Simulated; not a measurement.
Reactions of BH6NSiTe, SMILES `B[Te][SiH2]N`.

Program: an electronic-structure code. Geometries: PBE0-D4/def2-TZVP. ΔE: electronic, gas phase. CCSD(T)/CBS is the MP2 limit (def2-TZVPP, def2-QZVPP) plus CCSD(T) − MP2 in def2-TZVPP, frozen cores. This one scheme is used for every species. DFT in def2-TZVPP. Elements past krypton have def2 core potentials. For Ge, Sn, Te outer-core shells are correlated without core-valence functions, which leaves a few kJ/mol of doubt a bond. Scalar relativity is left out up to krypton. One conformer a species, not always the lowest.

```tsv
reaction	ωB97X-V (kJ/mol)	B2PLYP (kJ/mol)
`B[Te][SiH2]N` + `B1C=C1` → `BB1C=C1` + `N[SiH2][TeH]`	57	62
`B[Te][SiH2]N` + `C[SiH](N)Cl` → `N[SiH2]C[SiH](N)Cl` + `B[TeH]`	37	46
`B[Te][SiH2]N` + fluoromethane → `N[SiH2]F` + `B[Te]C`	-154	-163
`B[Te][SiH2]N` + `C[O][SnH3]` → `N[SiH2][O][SnH3]` + `B[Te]C`	-133	-138
`B[Te][SiH2]N` + `[CH3][GeH]([NH2])[F]` → `B[NH][GeH]([CH3])[F]` + `N[SiH2][TeH]`	-73	-71
`B[Te][SiH2]N` + `CS[SiH](N)F` → `B[Te]C` + `N[SiH2]S[SiH](N)F`	-38	-37
`B[Te][SiH2]N` + `CBCl` → `BCBCl` + `N[SiH2][TeH]`	51	58
`B[Te][SiH2]N` + `N[SiH2]S` → `N[SiH2]S[SiH2]N` + `B[TeH]`	-25	-19
```

Task: Give the CCSD(T)/CBS values in the same order. (An estimate is asked.)

Result: the program gave: 67, 42, -165, -143, -65, -42, 60, -21 kJ/mol.

Largest T1 diagnostic: 0.015, for `B[TeH]`.

Wall times of runs on species here (5 to 15 atoms): PBE0-D4/def2-TZVPP single point (20 runs), 0.55 to 5 s each on 2 to 4 threads, plus one NVIDIA H100 GPU for 3 of the runs; CCSD(T)/def2-QZVPP single point (3 runs), 16 s to 7.5 min each on 2 threads. They ran on various AMD EPYC, Arm Neoverse and Intel Xeon processors (where recorded). Some hosts and some GPUs were shared, so the times are rough. The program was a development build.
